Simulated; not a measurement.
C6H10Cl2Si (`C=CC[Si](Cl)(Cl)CC=C`). The species carries charge 0 and has multiplicity 1. The geometry is a stationary point of PBE0-D4/def2-TZVP. It is one conformer, not always the lowest.

```xyz
19

C    -2.929    0.270    0.256
C    -1.740    0.352   -0.326
C    -0.988   -0.794   -0.912
Si    0.298   -1.446    0.275
Cl   -0.641   -2.411    1.824
Cl    1.459   -2.823   -0.721
C     1.410   -0.126    0.987
C     2.129    0.623   -0.081
C     1.880    1.879   -0.433
H    -3.408    1.142    0.683
H    -3.464   -0.672    0.325
H    -1.238    1.317   -0.367
H    -0.459   -0.499   -1.824
H    -1.651   -1.627   -1.163
H     2.109   -0.626    1.666
H     0.782    0.539    1.588
H     2.895    0.069   -0.619
H     2.426    2.358   -1.236
H     1.131    2.475    0.079
```

Question: What is the dipole moment at PBE/def2-TZVPP? (An estimate is asked.)

Answer: The calculation gave: 1.72 D, with components (-0.01, 1.68, -0.40) D in this frame, pointing from negative to positive charge.

Question: And with r2SCAN, B3LYP, ωB97M-V? (An estimate is asked.)

Answer: the program gave: r2SCAN 1.78 D, B3LYP 1.80 D, ωB97M-V 1.79 D.

Question: Give the Mulliken charges with PBE, ωB97M-V, r2SCAN in def2-TZVPP. (An estimate is asked.)

Answer: The calculation gave: 
```json
{"atom": "C1", "PBE": "-0.20", "ωB97M-V": "-0.21", "r2SCAN": "-0.19"}
{"atom": "C2", "PBE": "-0.14", "ωB97M-V": "-0.13", "r2SCAN": "-0.12"}
{"atom": "C3", "PBE": "-0.14", "ωB97M-V": "-0.29", "r2SCAN": "-0.13"}
{"atom": "Si4", "PBE": "0.46", "ωB97M-V": "0.52", "r2SCAN": "0.59"}
{"atom": "Cl5", "PBE": "-0.21", "ωB97M-V": "-0.19", "r2SCAN": "-0.24"}
{"atom": "Cl6", "PBE": "-0.21", "ωB97M-V": "-0.20", "r2SCAN": "-0.24"}
{"atom": "C7", "PBE": "-0.17", "ωB97M-V": "-0.30", "r2SCAN": "-0.15"}
{"atom": "C8", "PBE": "-0.13", "ωB97M-V": "-0.11", "r2SCAN": "-0.11"}
{"atom": "C9", "PBE": "-0.21", "ωB97M-V": "-0.23", "r2SCAN": "-0.21"}
{"atom": "H10", "PBE": "0.10", "ωB97M-V": "0.10", "r2SCAN": "0.08"}
{"atom": "H11", "PBE": "0.08", "ωB97M-V": "0.09", "r2SCAN": "0.07"}
{"atom": "H12", "PBE": "0.10", "ωB97M-V": "0.12", "r2SCAN": "0.09"}
{"atom": "H13", "PBE": "0.10", "ωB97M-V": "0.13", "r2SCAN": "0.08"}
{"atom": "H14", "PBE": "0.10", "ωB97M-V": "0.13", "r2SCAN": "0.07"}
{"atom": "H15", "PBE": "0.10", "ωB97M-V": "0.13", "r2SCAN": "0.08"}
{"atom": "H16", "PBE": "0.10", "ωB97M-V": "0.13", "r2SCAN": "0.07"}
{"atom": "H17", "PBE": "0.10", "ωB97M-V": "0.13", "r2SCAN": "0.10"}
{"atom": "H18", "PBE": "0.10", "ωB97M-V": "0.11", "r2SCAN": "0.09"}
{"atom": "H19", "PBE": "0.08", "ωB97M-V": "0.09", "r2SCAN": "0.07"}
```

B3LYP here is the variant with VWN-RPA as its local correlation; programs differ in this.

Wall times of runs on this molecule (19 atoms): PBE0-D4/def2-TZVPP single point, 12 s; B97M-V/def2-TZVPP single point, 13 s; wB97M-V/def2-TZVPP single point, 13 s; PBE0-D4/def2-TZVP relaxation, 38 s. They ran on one NVIDIA H100 GPU, with 5 threads of AMD EPYC 7R13. The hosts and some GPUs were shared with other jobs. The program was a development build.
